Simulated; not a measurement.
The dubnium anion Db- inside a hard spherical wall (all orbitals vanish at R), configuration held at [Rn] 5f14 6d4 7s2 and not refilled when levels cross. Calculated with a radial shooting solver on a logarithmic mesh with Libxc functionals: scalar-relativistic Kohn-Sham, r2SCAN, spin-polarised, spherical densities, finite nucleus; open shells are filled with parallel spins first (spin-orbit coupling, left out, can overturn this in heavy ions); meta-GGA in the generalised Kohn-Sham scheme; Fermi nuclear charge, rms radius 5.96 fm (estimated from 0.836 A^(1/3) + 0.57 fm). Eigenvalues in eV for spin up, with the zero of energy where the potential of the charges vanishes at infinity; a dash marks a level that is unbound or too diffuse for the functional's potential to be trusted. A positive occupied level is held by the wall or, in an anion where self-interaction has pushed it up, behind a barrier. The pressure on the wall is -dE/dV.

R (bohr)  E (hartree)  kinetic (hartree)    e(6p)    e(5f)   e(7s)   e(6d)  e(7p, empty)  e(7d, empty)  pressure (GPa)
12        -39453.1815          49661.771  -31.720  -17.089  -1.680   2.268         2.985         5.352          0.0208
10        -39453.1766          49661.792  -31.368  -16.729  -1.435   2.565         3.485         7.132           0.103
8         -39453.1562          49661.893  -30.484  -15.820  -0.813   3.311         4.637        10.555           0.746
7         -39453.1238          49662.049  -29.528  -14.828  -0.106   4.124         5.895        13.700            2.34
3         -39449.1510          49677.637   -7.214   10.347  37.992  30.959        65.225        104.87            1620
2.5       -39443.7533          49698.920    8.023   26.814  76.494  52.544        117.67        171.56            6570
1.5       -39355.7786          50010.568   177.13   154.79  478.46  277.17        595.88        713.38          295000

Timing: 7 timed runs behind this took 0.44 to 0.56 s of wall time each (median 0.53 s), on one thread (processor not recorded).
